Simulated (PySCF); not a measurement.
Isomers of C6H4ClFO2S, mass 193.960 u with the commonest isotopes. Computed with PBE0/pcSseg-1 in PySCF (dipole) on a GFN2-xTB geometry, gas phase. One conformer each, none proved a minimum here; rigid rotors.

Question: Order these by rotational constant B, smallest first.
A. `[O:1]=[S:2](=[O:3])([Cl:4])[c:5]1[cH:6][cH:7][cH:8][cH:9][c:10]1[F:11]` with O1–S2–C5–C6 -135° (2-fluorobenzenesulfonyl chloride)
B. `[O:1]=[S:2](=[O:3])([Cl:4])[c:5]1[cH:6][cH:7][cH:8][c:9]([F:10])[cH:11]1` with O1–S2–C5–C6 159°
C. `[O:1]=[S:2](=[O:3])([Cl:4])[c:5]1[cH:6][cH:7][c:8]([F:9])[cH:10][cH:11]1` with O1–S2–C5–C6 159° (4-fluorobenzenesulfonyl chloride)

Answer: C (469.5 MHz), B (541.8 MHz), A (688.0 MHz).

Question: Order these by rotational constant A, smallest first.
A. `[O:1]=[S:2](=[O:3])([Cl:4])[c:5]1[cH:6][cH:7][c:8]([F:9])[cH:10][cH:11]1` with O1–S2–C5–C6 159°
B. `[O:1]=[S:2](=[O:3])([Cl:4])[c:5]1[cH:6][cH:7][cH:8][cH:9][c:10]1[F:11]` with O1–S2–C5–C6 -135°
C. `[O:1]=[S:2](=[O:3])([Cl:4])[c:5]1[cH:6][cH:7][cH:8][c:9]([F:10])[cH:11]1` with O1–S2–C5–C6 159°

Answer: B (1492 MHz), C (1575 MHz), A (1947 MHz).

Question: Order these by dipole moment, largest first.
A. `[O:1]=[S:2](=[O:3])([Cl:4])[c:5]1[cH:6][cH:7][cH:8][c:9]([F:10])[cH:11]1` with O1–S2–C5–C6 159°
B. `[O:1]=[S:2](=[O:3])([Cl:4])[c:5]1[cH:6][cH:7][cH:8][cH:9][c:10]1[F:11]` with O1–S2–C5–C6 -135° (2-fluorobenzenesulfonyl chloride)
C. `[O:1]=[S:2](=[O:3])([Cl:4])[c:5]1[cH:6][cH:7][c:8]([F:9])[cH:10][cH:11]1` with O1–S2–C5–C6 159°

Answer: B (5.63 D), A (4.48 D), C (3.70 D).

| SMILES | point group | Ia (u·Å²) | Ib (u·Å²) | Ic (u·Å²) | κ | μa (D) | μb (D) | μc (D) |
| --- | --- | --- | --- | --- | --- | --- | --- | --- |
| O=S(=O)(Cl)c1ccc(F)cc1 | Cs | 259.57 | 1076.53 | 1092.41 | -0.99 | 3.54 | 0.00 | 1.06 |
| O=S(=O)(Cl)c1ccccc1F | C1 | 338.80 | 734.61 | 858.76 | -0.78 | 5.36 | 0.35 | 1.68 |
| O=S(=O)(Cl)c1cccc(F)c1 | C1 | 320.89 | 932.73 | 1013.81 | -0.92 | 3.75 | 1.99 | 1.42 |

Time and hardware: 3 timed runs behind this (PBE0/pcSseg-1 NMR shielding; inputs of 15 atoms) took 35 to 79 s of wall time each, on one thread of Arm Neoverse N1 or Arm Neoverse V2 (where recorded). Some hosts were shared, so the times are rough.
